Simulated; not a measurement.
`C[N]([GeH3])[SiH2]F` + `C1=CN1` → `[GeH3][N]1C=C1` + `CN[SiH2]F` at 400 K and 1 bar (ligand exchange at a Ge–N bond).

Calculated with an electronic-structure code (gas phase, PBE0-D4/def2-TZVP geometries, no zero-point term in ΔE). CCSD(T)/CBS adds triple-zeta CCSD(T) − MP2 to the extrapolated MP2 energy (def2 sets, frozen cores). For Ge outer-core shells are correlated without core-valence functions, which leaves a few kJ/mol of doubt a bond. Scalar relativity is left out up to krypton. One conformer a species, not always the lowest.

```csv
species,CCSD(T)/CBS energy (Eh),H − E (kJ/mol),S (J/(mol·K))
`C[N]([GeH3])[SiH2]F`,-2562.63827,270.7,423.6
`C1=CN1`,-132.46664,132.8,265.7
`[GeH3][N]1C=C1`,-2209.77329,175.9,352.5
`CN[SiH2]F`,-485.32263,225.0,346.3
```

H − E and S are ideal-gas, rigid-rotor, harmonic terms from PBE0-D4/def2-TZVP, for one conformer and one mirror image of each species. 1 Eh = 2625.50 kJ/mol, R = 8.31446 J/(mol·K).

Question: By hand: ΔE, ΔH, ΔS and ΔG.

Answer: ΔE = (-2209.77329) + (-485.32263) − (-2562.63827) − (-132.46664) = 0.00899 Eh = 23.6 kJ/mol. Δ(H − E) = 175.9 + 225.0 − 270.7 − 132.8 = -2.6, so ΔH = 21.0 kJ/mol. ΔS = 352.5 + 346.3 − 423.6 − 265.7 = 9.5 J/(mol·K). ΔG = 21.0 − 400 × (9.5)/1000 = 17.2 kJ/mol.

Question: By hand: the equilibrium constant, and the temperature at which ΔG would vanish if ΔH and ΔS stayed fixed.

Answer: log₁₀ K = −ΔG/(RT ln 10) = -2.2. ΔG = 0 at ΔH/ΔS = 2211 K, though so small a ΔS makes that figure unsure.

The number of gas molecules stays the same, so ΔS is small and ΔH decides. A doubt of 5 kJ/mol in ΔE shifts log₁₀ K by 0.7 here. Other conformers and mirror images would add mixing entropy, several J/(mol·K) or more a flexible species. Modes under 60 cm⁻¹, often nearly free rotors, make the harmonic entropy too high. These are equilibria of isolated gas molecules and say nothing of rates. Largest T1 diagnostic: 0.013 (customary marks: 0.02 for closed shells, 0.045 for open ones).

Wall-clock times of runs on species here (6 to 13 atoms): PBE0-D4/def2-TZVP relaxation (4 runs), 6 to 42 s each on 2 threads, plus one NVIDIA H100 GPU for one of the runs; PBE0-D4/def2-TZVP vibrational analysis (4 runs), 23 s to 3.2 min each on 2 threads, plus one NVIDIA H100 GPU for one of the runs. They ran on AMD EPYC 7R13 or Arm Neoverse V2 (where recorded). Some hosts and some GPUs were shared, and the program was a development build.
